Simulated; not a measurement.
C$_{2}$H$_{9}$O$_{2}$ScSi (`C[O][Sc]([CH3])[O][SiH3]`). Total charge 0; spin multiplicity 1. Geometry: relaxed with PBE0-D4/def2-TZVP. It is one conformer, not always the lowest.

```xyz
15

C    -1.808    0.959    2.394
O    -1.057    0.276    1.448
Sc   -0.010   -0.433    0.090
C     0.241   -2.615    0.043
O     0.855    0.573   -1.271
Si    1.565    1.492   -2.409
H    -1.436    0.755    3.405
H    -2.858    0.648    2.356
H    -1.768    2.042    2.229
H     1.303   -2.895    0.052
H    -0.172   -3.041   -0.882
H    -0.239   -3.137    0.878
H     2.436    0.668   -3.293
H     2.408    2.549   -1.781
H     0.539    2.161   -3.259
```

(1) What is the dipole moment at PBE/def2-TZVPP? (Estimate.)

(2) And with r2SCAN, B3LYP, ωB97M-V? (An estimate is asked.)

(3) Give the Mulliken charges with PBE, r2SCAN, B3LYP in def2-TZVPP. (An estimate is asked.)

## Answers

(1) The program gave: 1.93 D, with components (-1.06, 0.80, 1.40) D in this frame, pointing from negative to positive charge.

(2) The program gave: r2SCAN 1.89 D, B3LYP 1.87 D, ωB97M-V 1.85 D.

(3) The program gave:
| atom | PBE | r2SCAN | B3LYP |
| --- | --- | --- | --- |
| C1 | -0.12 | 0.02 | -0.10 |
| O2 | -0.43 | -0.52 | -0.52 |
| Sc3 | 1.01 | 1.14 | 1.14 |
| C4 | -0.60 | -0.50 | -0.60 |
| O5 | -0.48 | -0.58 | -0.56 |
| Si6 | 0.30 | 0.40 | 0.37 |
| H7 | 0.09 | 0.05 | 0.09 |
| H8 | 0.09 | 0.05 | 0.09 |
| H9 | 0.09 | 0.05 | 0.09 |
| H10 | 0.09 | 0.06 | 0.09 |
| H11 | 0.09 | 0.06 | 0.09 |
| H12 | 0.09 | 0.06 | 0.09 |
| H13 | -0.07 | -0.09 | -0.08 |
| H14 | -0.08 | -0.10 | -0.09 |
| H15 | -0.08 | -0.10 | -0.09 |

B3LYP here is the variant with VWN-RPA as its local correlation; programs differ in this.

Wall-clock times of runs on this molecule (15 atoms): PBE0-D4/def2-TZVPP single point, 9.6 s; wB97M-V/def2-TZVPP single point, 13 s; B97M-V/def2-TZVPP single point, 13 s; PBE0-D4/def2-TZVP relaxation, 97 s; PBE0-D4/def2-TZVP vibrational analysis, 3.6 min. They ran on one NVIDIA H100 GPU, with 2 threads of AMD EPYC 7R13. The hosts and some GPUs were shared with other jobs. The program was a development build.
